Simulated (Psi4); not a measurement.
Here is a job for Psi4.
```
memory 2 GB

molecule {
0 2
  F    -0.10508476    2.29887463    0.45842030
  C     0.06611296    1.02363900    0.18498420
  C     1.14126835    0.20846871   -0.15352017
  F     2.41947565    0.44195125   -0.32546097
  C     0.36797154   -0.94434736   -0.24337601
  F     0.58664635   -2.21091063   -0.52319859
  C    -0.89285418   -0.16309237    0.12010420
  F    -1.50114293   -0.50648297    1.26906905
  F    -1.85489344   -0.10654426   -0.81762460
}

set basis 6-311g**
set reference uks

energy('r2scan')
print_variables()
```

Q: Give the total energy at the level Psi4 with R2SCAN/6-311G**.

A: -651.388596 Ha

Q: Estimate the <S^2> that R2SCAN/6-311G** returns for this input.

A: 0.784

Q: What number of basis functions does R2SCAN/6-311G** give?

A: 162

Q: What is the computed dipole moment (R2SCAN/6-311G**)?

A: 1.07 D

Q: Predict the nuclear repulsion energy from R2SCAN/6-311G**.

A: 465.4614 Eh

These values belong to the state on which the SCF converged, which isn't shown to be the lowest.
